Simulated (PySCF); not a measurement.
Species: C4H7FO2S.
Atom-mapped SMILES: `[O:1]=[S:2]1(=[O:3])[CH2:4][CH:5]([CH2:6][F:7])[CH2:8]1` (hydrogens: H9, H10 on C4; H11 on C5; H12, H13 on C6; H14, H15 on C8)

Structure optimised with GFN2-xTB, isolated species.

Task: Give the optimised bond lengths and angles.

Result: 
| bond | length (Å) | order |
| --- | --- | --- |
| O1=S2 | 1.434 | double |
| S2=O3 | 1.433 | double |
| S2–C4, S2–C8 | 1.832 | single |
| C4–C5, C5–C8 | 1.532 | single |
| C5–C6 | 1.526 | single |
| C6–F7 | 1.373 | single |
| C4–H9, C8–H14 | 1.084 | single |
| C4–H10, C8–H15 | 1.084 | single |
| C5–H11 | 1.093 | single |
| C6–H12, C6–H13 | 1.095 | single |

Bonds in one row agree within 0.01 Å and their mean is given. Orders are formal, as drawn. A selection of angles:
| angle | degrees |
| --- | --- |
| O1–S2–O3 | 118.2 |
| O1–S2–C4 | 112.5 |
| O3–S2–C4 | 114.7 |
| C4–S2–C8 | 79.0 |
| S2–C4–C5 | 88.1 |
| S2–C4–H9 | 117.3 |
| S2–C4–H10 | 109.3 |
| C5–C4–H9 | 115.4 |
| C5–C4–H10 | 113.8 |
| H9–C4–H10 | 111.1 |
| C4–C5–C6 | 110.4 |
| C4–C5–C8 | 99.1 |
| C4–C5–H11 | 113.2 |
| C6–C5–H11 | 109.3 |
| C5–C6–F7 | 109.9 |
| C5–C6–H12 | 111.5 |
| F7–C6–H12 | 106.6 |
| H12–C6–H13 | 110.6 |

Torsions: O1–S2–C4–C5 93° (anticlinal); S2–C4–C5–C6 -96° (anticlinal); C4–C5–C6–F7 -67° (synclinal); C4–C5–C8–S2 -20° (synperiplanar); O1–S2–C8–C5 -94° (anticlinal). The mirror-image conformer, all signs reversed, is as good.

S2 (sulfonyl sulfur) has angles from 79.0° to 118.2°. Of the pairs four or more bonds apart, O1···H13 is among the closest relative to their van der Waals radii: 2.51 Å, 92 % of the sum of Bondi's values. The 4-membered ring S2–C4–C5–C8 has internal angles of 79.0° to 99.1° (sum 354°, against 360° for a flat polygon); it is puckered, 0.13 Å rms from its mean plane, widest ring torsion 20°.

Point group: C1 (no symmetry element, even within 0.4 Å). Whether it is a minimum is left open (no frequencies). The numbers are those of one conformer.

All values are computed, not measured.

The PBE0/pcSseg-1 NMR shielding run behind this (15 atoms in its input) needed 28 s of wall time on one thread (processor not recorded).
